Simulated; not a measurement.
Frontier orbitals of `[CH3][Hf]([NH2])([NH2])[O][SiH3]`.

Cartesian coordinates in Å:
```
C 1.6743 1.5077 -0.2443
Hf 0.4783 -0.3727 -0.0756
N 1.3700 -1.5313 1.3390
N 0.6291 -1.2697 -1.8983
O -1.3518 0.1416 0.3688
Si -2.9018 0.5827 0.6094
H 2.7395 1.2983 -0.3974
H 1.5891 2.1192 0.6620
H 1.3494 2.1271 -1.0886
H 2.3665 -1.7031 1.3760
H 0.9424 -1.9775 2.1381
H 1.1409 -2.1147 -2.1093
H 0.1511 -0.9711 -2.7376
H -2.9720 1.7121 1.5750
H -3.5230 1.0122 -0.6732
H -3.6819 -0.5608 1.1558
```

Total charge 0; spin multiplicity 1. Correlated methods include outer-core shells of Hf, which these sets cover unevenly. Hf takes the def2 core potential. The structure was optimised at the PBE0-D4/def2-TZVP level. It is one conformer, not always the lowest. Basis def2-TZVPP, the Gaussian-basis code of the program.

| functional | HOMO (eV) | LUMO (eV) | gap (eV) |
| --- | --- | --- | --- |
| LDA (SPW92) | -5.96 | -1.08 | 4.88 |
| PBE | -5.80 | -0.89 | 4.91 |
| BLYP | -5.67 | -0.83 | 4.84 |
| r2SCAN | -6.07 | -0.48 | 5.59 |
| PBE0 | -7.15 | -0.17 | 6.98 |
| LC-ωPBE | -10.00 | 1.68 | 11.68 |
| ωB97X-V | -9.62 | 1.45 | 11.07 |
| ωB97M-V | -9.51 | 0.99 | 10.50 |

(1) What is the vertical ionisation energy at frozen-core CCSD(T)/def2-TZVPP? (An estimate is asked.)

Answers

(1) The program gave: 9.41 eV (T1 of the cation 0.027).

Against PBE, PBE0 changes HOMO and LUMO by −1.35 and +0.72 eV, ωB97M-V by −3.71 and +1.88 eV. A gap of 4.91 eV thus becomes 10.50 eV for the same molecule, so an orbital gap means little without its functional. A positive LUMO is unbound and depends on the basis. −ε(HOMO) differs from that ionisation energy by −3.61 eV with PBE and +0.09 eV with ωB97M-V.

LC-ωPBE has ω = 0.4 bohr⁻¹.

Wall times of runs on this molecule (16 atoms): LC-wPBE/def2-TZVPP single point, 2.6 s; wB97X-V/def2-TZVPP single point, 3.4 s; wB97M-V/def2-TZVPP single point, 4.6 s; B97M-V/def2-TZVPP single point, 6 s; PBE0-D4/def2-TZVP vibrational analysis, 2 min; PBE0-D4/def2-TZVP relaxation, 2 min. They ran on one NVIDIA H100 GPU, with 2 threads of AMD EPYC 7R13. The hosts and some GPUs were shared, and the program was a development build.
